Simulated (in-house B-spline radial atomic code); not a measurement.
**Pa VII (Pa6+): [Xe] 4f13 5d10 6s2 6p5 9g1 (an excited or competing configuration)**

All numbers are computed (Dirac-Hartree-Fock, average of configuration; Fermi nucleus of rms radius 5.69952 fm) with an all-electron radial atomic-structure program (B-spline basis), not measured.

Z_r = [3n² - l(l+1)]/(2<r>); Z_e = n√(-2ε); the last column is Slater's effective charge. Values are occupation-weighted means over j. An effective charge above Z reflects the relativistic contraction of the inner shells.

| shell | electrons | ε (eV) | <r> (bohr) | Z_r | Z_e | Slater |
| --- | --- | --- | --- | --- | --- | --- |
| 1s | 2 | -113530 | 0.01388 | 108.08 | 91.35 | 90.70 |
| 2s | 2 | -21397 | 0.05748 | 104.38 | 79.31 | 86.85 |
| 2p | 6 | -18181 | 0.05338 | 93.67 | 73.11 | 86.85 |
| 3s | 2 | -5554 | 0.1494 | 90.33 | 60.61 | 79.75 |
| 3p | 6 | -4631.6 | 0.1526 | 81.89 | 55.35 | 79.75 |
| 3d | 10 | -3678.2 | 0.1403 | 74.83 | 49.33 | 69.85 |
| 4s | 2 | -1532.8 | 0.3246 | 73.94 | 42.46 | 63.25 |
| 4p | 6 | -1220.9 | 0.3462 | 66.44 | 37.89 | 63.25 |
| 4d | 10 | -859.88 | 0.3611 | 58.16 | 31.80 | 51.85 |
| 4f | 13 | -495.17 | 0.3577 | 50.31 | 24.13 | 40.80 |
| 5s | 2 | -425.03 | 0.6773 | 55.36 | 27.95 | 34.20 |
| 5p | 6 | -323.07 | 0.7522 | 48.52 | 24.36 | 34.20 |
| 5d | 10 | -198.29 | 0.8747 | 39.44 | 19.09 | 20.85 |
| 6s | 2 | -134.47 | 1.411 | 38.28 | 18.86 | 14.60 |
| 6p | 5 | -103.33 | 1.61 | 32.91 | 16.54 | 14.60 |
| 9g | 1 | -8.6191 | 15 | 7.43 | 7.16 | - |

The least bound orbital is 9g7/2 at -8.617 eV, and it is also the most diffuse (<r> = 15 bohr). The part-filled 4f shell lies below the filled 6s shell in orbital energy.

Spin-orbit splittings of the orbital energies (j = l + 1/2 above j = l - 1/2 when positive): 2p 3629 eV, 3p 842.7 eV, 3d 170.5 eV, 4p 223 eV, 4d 41.59 eV, 4f 10.65 eV, 5p 53.57 eV, 5d 8.383 eV, 6p 12.11 eV, 9g -0.003104 eV.

For the 1s electron the small component carries 12.4 % of the norm, the zero-frequency Breit interaction raises the level by 491.9 eV, self-energy by 334.9 eV, and vacuum polarisation lowers it by 82.2 eV.

Timing: the run behind this needed 1.8 s on one thread (processor not recorded).
